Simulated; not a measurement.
Species: Ar II. Configuration: [Ne] 3s2 3p5. Calculated with a radial shooting solver on a logarithmic mesh with Libxc functionals: scalar-relativistic Kohn-Sham, PBE, spin-polarised, spherical densities, finite nucleus; open shells are filled with parallel spins first; Fermi nuclear charge, rms radius 3.4274 fm.

Unscreened Slater integrals over Kohn-Sham orbitals (cm^-1). They are taken over the spin-up orbitals.

| integral | value |
|---|---|
| F0(3p,3p) | 128510 |
| F2(3p,3p) | 64404 |
| F0(3p,3s) | 136000 |
| G1(3p,3s) | 89925 |
| F0(3p,2p) | 175860 |
| F2(3p,2p) | 30257 |
| G0(3p,2p) | 11913 |
| G2(3p,2p) | 12018 |
| F0(3s,3s) | 144880 |
| F0(3s,2p) | 193040 |
| G1(3s,2p) | 14508 |
| F0(2p,2p) | 534260 |
| F2(2p,2p) | 248550 |

Derived for the open shells (J is the average intra-shell exchange parameter used in DFT+U). 3p: J = F2/5 = 12880 cm^-1.

The calculation behind this took 0.15 s on one thread (processor not recorded).
